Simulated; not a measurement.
Consider the redistribution: `ClBB[SeH]` + `Cl[SiH]1C[SiH2]1` → `ClB[SiH]1C[SiH2]1` + `ClB[SeH]`.

Program: an electronic-structure code. Geometries: PBE0-D4/def2-TZVP. ΔE: electronic, gas phase. CBS: MP2 limit from def2 TZ/QZ plus the TZ coupled-cluster correction, frozen cores. Functionals use def2-TZVPP. For Se outer-core shells are correlated without core-valence functions, which leaves a few kJ/mol of doubt a bond. Scalar relativity is left out up to krypton. One conformer a species, not always the lowest.

```tsv
level	ΔE (kJ/mol)	difference from CCSD(T)/CBS
PBE-D4	-19.0	-12.8
ωB97X-V	-1.3	4.9
ωB97M-V	-4.5	1.7
PBE	-16.7	-10.5
r2SCAN	-12.8	-6.6
PBE0	-9.5	-3.3
HF/def2-TZVPP	19.2	25.4
HF/def2-QZVPP	20.4	26.6
HF/CBS(def2)	20.6	26.8
MP2/CBS(def2)	-8.8	-2.6
CCSD(T)/CBS	-6.2	0
```

Largest T1 diagnostic among the species: 0.015.

In def2-TZVPP, CCSD(T) changes the Hartree–Fock value by −28.5 kJ/mol (the triples alone add −6.3 kJ/mol) and MP2 changes it by −31.0 kJ/mol. From PBE to PBE0 (25 % exact exchange), in def2-TZVPP and without D4, ΔE moves by +7.2 kJ/mol.

CCSD(T)/CBS has its own doubt, a few kJ/mol and more with outer-core shells, so smaller differences from it don't rank the levels.

Wall times of runs on species here (5 to 11 atoms): PBE-D4/def2-TZVPP single point (4 runs), 2.5 to 3.8 s each on 2 to 4 threads; PBE0-D4/def2-TZVP vibrational analysis (3 runs), 90 s to 2.3 min each on 2 threads. They ran on Arm Neoverse V1 or Arm Neoverse V2 (where recorded). Some hosts were shared, so the times are rough. The program was a development build.
